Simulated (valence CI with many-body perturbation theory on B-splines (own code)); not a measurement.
**Ds103+: E2, E3, M1, M2 decay**

Level of theory: valence CI with perturbative core correlation (CI+MBPT): five valence electrons over a frozen Dirac-Fock core [He], radial functions for each j: 11 s, 11 p, 10 d, 8 f, 5 g, 2 h, with the one-electron correlation potential Σ1 (screened to all orders), the two-electron term Σ2, the three-electron term Σ3, Breit, model QED; selected single and double excitations, second order for the rest, scaled by the run's own slope (own B-spline code, finite nucleus).

The last digits are not significant, and no measured levels were compared; by estimate large intervals hold to a few tenths of a per cent, small ones and those within an open d or f shell to about a per cent. Among the levels kept, up to 5000 cm⁻¹ of a level comes from second order outside the variational space, and about a tenth of that is noise between levels of different J, which matters for small intervals.

Lines 51 to 99 of 99 in falling wavelength, among levels below 289820 × 10³ cm⁻¹, chosen from the decays that carry over 1 % of a level's rate. Wavelengths and rates use the calculated energies. Electric multipoles are in the length gauge, E1 and E2 with the static RPA response of the core. Weak lines are less certain than strong ones. Lines between different terms over intervals too small for the method are left out, as are lines whose strength nearly cancels. The highest levels of a list are the least certain.

Levels are named by their leading jj configuration (3d3/2^4 stands for four electrons in 3d with j = 3/2), which in mixed levels can hold well under half, so a name can repeat and another be missing. Letters in brackets count levels of one name in rising energy.

| λ vac (nm) | Upper | Lower | Type | A (s⁻¹) | Branch % |
| --- | --- | --- | --- | --- | --- |
| 0.05738 | (2s^2 2p1/2 2p3/2 3p3/2) J=3/2 [b] | (2s^2 2p1/2 2p3/2^2) J=1/2 | E2 | 6.27e+12 | 4.4 |
| 0.05737 | (2s 2p1/2^2 2p3/2 3p3/2) J=7/2 | (2s 2p1/2^2 2p3/2^2) J=5/2 | E2 | 1.12e+13 | 8.4 |
| 0.05737 | (2s^2 2p1/2 2p3/2 3p3/2) J=5/2 [b] | (2s^2 2p1/2 2p3/2^2) J=1/2 | E2 | 6.34e+12 | 4.3 |
| 0.05733 | (2s 2p1/2^2 2p3/2 3p3/2) J=1/2 [b] | (2s 2p1/2^2 2p3/2^2) J=3/2 | E2 | 1.87e+13 | 1.3 |
| 0.05730 | (2s^2 2p1/2^2 3p3/2) J=3/2 | (2s^2 2p1/2^2 2p3/2) J=3/2 | E2 | 1.58e+13 | 11.6 |
| 0.05723 | (2s^2 2p1/2 2p3/2 3p3/2) J=5/2 [a] | (2s^2 2p1/2 2p3/2^2) J=5/2 | E2 | 2.52e+12 | 1.8 |
| 0.05722 | (2s^2 2p1/2 2p3/2 3p3/2) J=1/2 [a] | (2s^2 2p1/2 2p3/2^2) J=5/2 | E2 | 3.94e+12 | 2.7 |
| 0.05721 | (2s^2 2p1/2 2p3/2 3p3/2) J=7/2 | (2s^2 2p1/2 2p3/2^2) J=5/2 | E2 | 1.14e+13 | 7.8 |
| 0.05721 | (2s^2 2p1/2 2p3/2 3p3/2) J=3/2 [a] | (2s^2 2p1/2 2p3/2^2) J=5/2 | E2 | 8.72e+12 | 5.9 |
| 0.05720 | (2s^2 2p1/2 2p3/2 3p3/2) J=5/2 [a] | (2s^2 2p1/2 2p3/2^2) J=3/2 | E2 | 1.01e+13 | 7.1 |
| 0.05719 | (2s 2p1/2^2 2p3/2 3p3/2) J=1/2 [a] | (2s 2p1/2^2 2p3/2^2) J=5/2 | E2 | 1.84e+13 | 1.2 |
| 0.05719 | (2s^2 2p1/2 2p3/2 3p3/2) J=1/2 [a] | (2s^2 2p1/2 2p3/2^2) J=3/2 | E2 | 8.83e+12 | 6.1 |
| 0.05718 | (2s^2 2p1/2 2p3/2 3p3/2) J=3/2 [a] | (2s^2 2p1/2 2p3/2^2) J=3/2 | E2 | 3.79e+12 | 2.6 |
| 0.05694 | (2s^2 2p1/2 2p3/2 3p3/2) J=1/2 [b] | (2s^2 2p1/2 2p3/2^2) J=5/2 | E2 | 2.03e+13 | 11.4 |
| 0.05691 | (2s^2 2p1/2 2p3/2 3p3/2) J=1/2 [b] | (2s^2 2p1/2 2p3/2^2) J=3/2 | E2 | 1.16e+13 | 6.5 |
| 0.05545 | (2s 2p1/2^2 2p3/2 3d5/2) J=9/2 | (2s 2p1/2^2 2p3/2^2) J=5/2 | M2 | 1.99e+12 | 51.7 |
| 0.05545 | (2s 2p1/2^2 2p3/2 3d5/2) J=9/2 | (2s 2p1/2^2 2p3/2^2) J=5/2 | E3 | 1.33e+11 | 3.5 |
| 0.05527 | (2s^2 2p1/2 2p3/2 3d5/2) J=9/2 | (2s^2 2p1/2 2p3/2^2) J=5/2 | M2 | 1.99e+12 | 43.1 |
| 0.05527 | (2s^2 2p1/2 2p3/2 3d5/2) J=9/2 | (2s^2 2p1/2 2p3/2^2) J=5/2 | E3 | 1.35e+11 | 2.9 |
| 0.05526 | (2s^2 2p1/2 2p3/2 3d5/2) J=7/2 [a] | (2s^2 2p1/2 2p3/2^2) J=3/2 | M2 | 1.71e+12 | 2.3 |
| 0.04227 | (2s^2 2p1/2^2 4p3/2) J=3/2 | (2s^2 2p1/2^2 2p3/2) J=3/2 | E2 | 5.89e+12 | 2.8 |
| 0.04164 | (2s^2 2p1/2^2 4f7/2) J=7/2 | (2s^2 2p1/2^2 2p3/2) J=3/2 | E2 | 6.96e+13 | 4.2 |
| 0.03907 | (2s^2 2p1/2 2p3/2 3p3/2) J=5/2 [a] | (2s^2 2p1/2^2 2p3/2) J=3/2 | M1 | 3.20e+12 | 2.2 |
| 0.03907 | (2s^2 2p1/2 2p3/2 3p3/2) J=5/2 [a] | (2s^2 2p1/2^2 2p3/2) J=3/2 | E2 | 2.86e+12 | 2.0 |
| 0.03907 | (2s^2 2p1/2 2p3/2 3p3/2) J=1/2 [a] | (2s^2 2p1/2^2 2p3/2) J=3/2 | E2 | 6.75e+12 | 4.7 |
| 0.03907 | (2s^2 2p1/2 2p3/2 3p3/2) J=1/2 [a] | (2s^2 2p1/2^2 2p3/2) J=3/2 | M1 | 2.18e+12 | 1.5 |
| 0.03907 | (2s^2 2p1/2 2p3/2 3p3/2) J=7/2 | (2s^2 2p1/2^2 2p3/2) J=3/2 | E2 | 1.58e+13 | 10.8 |
| 0.03907 | (2s^2 2p1/2 2p3/2 3p3/2) J=3/2 [a] | (2s^2 2p1/2^2 2p3/2) J=3/2 | E2 | 1.33e+13 | 9.0 |
| 0.03901 | (2s^2 2p1/2 2p3/2 3p3/2) J=3/2 [b] | (2s^2 2p1/2^2 2p3/2) J=3/2 | M1 | 3.16e+12 | 2.2 |
| 0.03901 | (2s^2 2p1/2 2p3/2 3p3/2) J=3/2 [b] | (2s^2 2p1/2^2 2p3/2) J=3/2 | E2 | 2.50e+12 | 1.8 |
| 0.03900 | (2s^2 2p1/2 2p3/2 3p3/2) J=5/2 [b] | (2s^2 2p1/2^2 2p3/2) J=3/2 | E2 | 1.31e+13 | 9.0 |
| 0.03894 | (2s^2 2p1/2 2p3/2 3p3/2) J=1/2 [b] | (2s^2 2p1/2^2 2p3/2) J=3/2 | E2 | 8.88e+12 | 5.0 |
| 0.03820 | (2s 2p1/2^2 2p3/2 3d3/2) J=5/2 [a] | (2s^2 2p1/2^2 2p3/2) J=3/2 | E2 | 7.75e+13 | 7.4 |
| 0.03819 | (2s 2p1/2^2 2p3/2 3d3/2) J=7/2 | (2s^2 2p1/2^2 2p3/2) J=3/2 | E2 | 1.31e+14 | 22.4 |
| 0.03818 | (2s 2p1/2^2 2p3/2 3d3/2) J=3/2 [a] | (2s^2 2p1/2^2 2p3/2) J=3/2 | E2 | 2.77e+13 | 1.4 |
| 0.03816 | (2s^2 2p1/2 2p3/2 3d5/2) J=7/2 [a] | (2s^2 2p1/2^2 2p3/2) J=3/2 | M2 | 1.51e+12 | 2.0 |
| 0.03815 | (2s^2 2p1/2 2p3/2 3d5/2) J=9/2 | (2s^2 2p1/2^2 2p3/2) J=3/2 | E3 | 6.05e+11 | 13.1 |
| 0.03801 | (2s 2p1/2^2 2p3/2 3d3/2) J=3/2 [b] | (2s^2 2p1/2^2 2p3/2) J=3/2 | E2 | 1.01e+14 | 4.2 |
| 0.03800 | (2s 2p1/2^2 2p3/2 3d3/2) J=5/2 [b] | (2s^2 2p1/2^2 2p3/2) J=3/2 | E2 | 6.68e+13 | 4.2 |
| 0.03798 | (2s 2p1/2^2 2p3/2 3d3/2) J=1/2 [b] | (2s^2 2p1/2^2 2p3/2) J=3/2 | E2 | 1.30e+14 | 5.2 |
| 0.03772 | (2s^2 2p1/2^2 5p3/2) J=3/2 | (2s^2 2p1/2^2 2p3/2) J=3/2 | E2 | 3.00e+12 | 1.6 |
| 0.03748 | (2s 2p1/2^2 2p3/2 3d5/2) J=5/2 [a] | (2s^2 2p1/2^2 2p3/2) J=3/2 | E2 | 1.15e+14 | 1.6 |
| 0.03746 | (2s 2p1/2^2 2p3/2 3d5/2) J=3/2 [a] | (2s^2 2p1/2^2 2p3/2) J=3/2 | E2 | 2.12e+14 | 3.2 |
| 0.03746 | (2s^2 2p1/2^2 5f7/2) J=7/2 | (2s^2 2p1/2^2 2p3/2) J=3/2 | E2 | 9.41e+13 | 12.4 |
| 0.03742 | (2s 2p1/2^2 2p3/2 3d5/2) J=1/2 | (2s^2 2p1/2^2 2p3/2) J=3/2 | E2 | 2.19e+14 | 2.6 |
| 0.03732 | (2s 2p1/2^2 2p3/2 3d5/2) J=7/2 [b] | (2s^2 2p1/2^2 2p3/2) J=3/2 | E2 | 1.06e+14 | 3.1 |
| 0.03564 | (2s^2 2p1/2^2 6p3/2) J=3/2 | (2s^2 2p1/2^2 2p3/2) J=3/2 | E2 | 1.54e+12 | 1.2 |
| 0.03554 | (2s^2 2p1/2^2 6f5/2) J=5/2 | (2s^2 2p1/2^2 2p3/2) J=3/2 | E2 | 7.10e+12 | 1.3 |
| 0.03550 | (2s^2 2p1/2^2 6f7/2) J=7/2 | (2s^2 2p1/2^2 2p3/2) J=3/2 | E2 | 2.97e+13 | 5.5 |

The calculation behind this took 87 s on one thread of Arm Neoverse V1. The host was shared with other jobs.
